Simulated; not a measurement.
Reaction: BPH6 (the phosphine-borane adduct H3B-PH3, SMILES B.P) → BPH6+ (parent SMILES B.P, doublet) + e-
Each species at its own B3LYP-D3(BJ)/def2-TZVP minimum.

Property: adiabatic ionisation energy (electronic), in eV. UHF or UKS for unpaired electrons; spin-orbit terms are left out. CBS(X,Y): correlation extrapolated as X^-3, Hartree-Fock from the larger set. A bracket is a step between two methods taken in the basis named. Functionals run without relativity, which enters their misses. Double hybrids freeze cores in their MP2 part. '+ core + X2C': CCSD(T) terms for core correlation (cc-pwCVTZ, 1s frozen past Ne) and scalar relativity (cc-pVTZ-DK). The spin of H6BP+ (parent SMILES B.P, doublet) was assumed, and the state is the lowest solution found for it.

CCSD(T)/CBS(cc-pV(T+d)Z,cc-pV(Q+d)Z) + [CCSDT(Q) - CCSD(T)]/cc-pV(D+d)Z + core + X2C gives 9.63 eV.

**Question.** How far off this value is PBE/def2-TZVPD, in which direction, and how far these levels: PBE0/def2-TZVPD, wB97M-V/def2-TZVPD, B2PLYP/def2-TZVPD, CCSD(T)/CBS(cc-pV(T+d)Z,cc-pV(Q+d)Z) + core + X2C?

**Answer.** PBE gives 9.40 eV, 0.23 eV below it. Differences of the others: PBE0/def2-TZVPD -0.22; wB97M-V/def2-TZVPD -0.07; B2PLYP/def2-TZVPD -0.14; CCSD(T)/CBS(cc-pV(T+d)Z,cc-pV(Q+d)Z) + core + X2C 0.00 eV.
